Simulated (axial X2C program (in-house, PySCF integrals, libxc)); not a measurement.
## Low determinants of LvCl at the PBE0 level, two-component

Computed with an in-house relativistic program for diatomic molecules. Two-component (2c) means X2C with spin–orbit coupling and atomic mean-field two-electron Coulomb and Gaunt terms. Basis: Lv dyall-cv3z [14s16p11d8f1g], Cl dyall-av3z [9s8p3d2f] (cores contracted in-house); Gaussian nuclei, density fitting, unrestricted open shells. Masses: Lv 293 u (mass number), Cl 34.969 u.

Search at 2.740 Å (vertical energies from the lowest determinant):

| ΔE (eV) | state | electrons beyond evenly filled partner blocks | electrons in ±ω = 1/2, 3/2, 5/2, 7/2 |
| --- | --- | --- | --- |
| 0.00 | Ω = 3/2 | ω = 3/2 | 74 39 16 4 |
| 1.04 | Ω = 1/2 | ω = 1/2 | 75 38 16 4 |
| 3.63 | Ω = 1/2 | ω = 1/2 | 73 40 16 4 |
| 3.87 | Ω = 1/2 | 2 × ω = -1/2, ω = 3/2 | 74 39 16 4 |
| 3.98 | Ω = 5/2 | 2 × ω = 1/2, ω = 3/2 | 74 39 16 4 |
| 4.28 | Ω = 7/2 | ω = 1/2, 2 × ω = 3/2 | 75 38 16 4 |
| 4.33 | Ω = 5/2 | ω = -1/2, 2 × ω = 3/2 | 75 38 16 4 |

Lowest determinant, Ω = 3/2 (⟨Sz⟩ = 0.55, ⟨Lz⟩ = 0.95 at PBE0): Re = 2.702 Å, ωe = 260.6 cm⁻¹.

The determinant in row 2 of the search, Ω = 1/2 (⟨Sz⟩ = 0.31, ⟨Lz⟩ = 0.19 at PBE0), was followed along the bond at PBE0; measured from the minimum of the lowest determinant it gives:

Te = 1.001 eV (8077 cm⁻¹), Re = 2.855 Å, ωe = 216.0 cm⁻¹.

Problem. Compare the bond of the determinant in row 2 with that of the lowest one.

Solution. At PBE0 its Re is 0.153 Å longer and its force constant, which goes as ωe², is 0.69 times that of the lowest determinant. T0 ≈ Te + Δωe/2 = 8077 + (-22) = 8055 cm⁻¹.

The search compares states at one distance, so a state with another bond length can lie lower; it is not exhaustive and yields mostly the lowest determinant of each block pattern, so other components and higher states of one pattern are missing. These are energies of single determinants, not of spin-adapted states; PBE0 term energies can be off by some tenths of an eV, and the functional has no current term.

Run times: 3 timed runs behind this (inputs of 2 atoms) needed 14 to 58 s of wall time each, on one thread of Intel Xeon at 2.3 GHz. The hosts were shared with other jobs, which can slow a run.
